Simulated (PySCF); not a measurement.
Gas-phase reaction: 2 CF3Br ⇌ Br2 + F2 + C2F4

Energies from PySCF (xtb for GFN2), thermal terms from the rigid-rotor harmonic-oscillator model, ideal gas at 1 bar. † marks an energy on the PBE0/def2-TZVP geometry and frequencies; other levels use their own. MP2 and CCSD(T) freeze the core. All species are closed-shell singlets. B3LYP is the form with VWN-RPA correlation. Br: all electrons, no relativistic terms. MP2 isn't extrapolated to the basis-set limit; its ΔH°(298 K) is 718.0 kJ in def2-SVP and 712.5 kJ in def2-TZVPP. CCSD(T) isn't extrapolated to the basis-set limit; its ΔH°(298 K) is 674.9 kJ in def2-SVP and 670.7 kJ in def2-TZVPP. The harmonic model lacks anharmonicity and excited electronic states, which grow with temperature; levels with a mode under 35 cm⁻¹ are left out.

| level | ΔE electronic, kJ | ΔH°(298 K), kJ | ΔS°(298 K), J/K | ΔG°(2500 K), kJ |
|---|---|---|---|---|
| B3LYP/def2-TZVP† | 635 | 631 | 151 | 266 |
| BLYP/def2-TZVP† | 594 | 589 | 151 | 225 |
| CCSD(T)/def2-TZVPP† | 675 | 671 | 151 | 306 |
| GFN2-xTB | 454 | 449 | 150 | 87 |
| M06-2X/def2-TZVP† | 689 | 685 | 151 | 320 |
| MP2/def2-SVP† | 723 | 718 | 151 | 354 |
| MP2/def2-TZVPP† | 717 | 712 | 151 | 348 |
| PBE0/def2-QZVP† | 669 | 664 | 151 | 300 |
| PBE0/def2-SVP† | 702 | 698 | 151 | 333 |
| r2SCAN/def2-TZVP† | 687 | 682 | 151 | 318 |
| LDA/def2-TZVP† | 713 | 709 | 151 | 344 |
ΔH° is lowest at GFN2-xTB and highest at MP2/def2-SVP†. No reference value is set beside these.
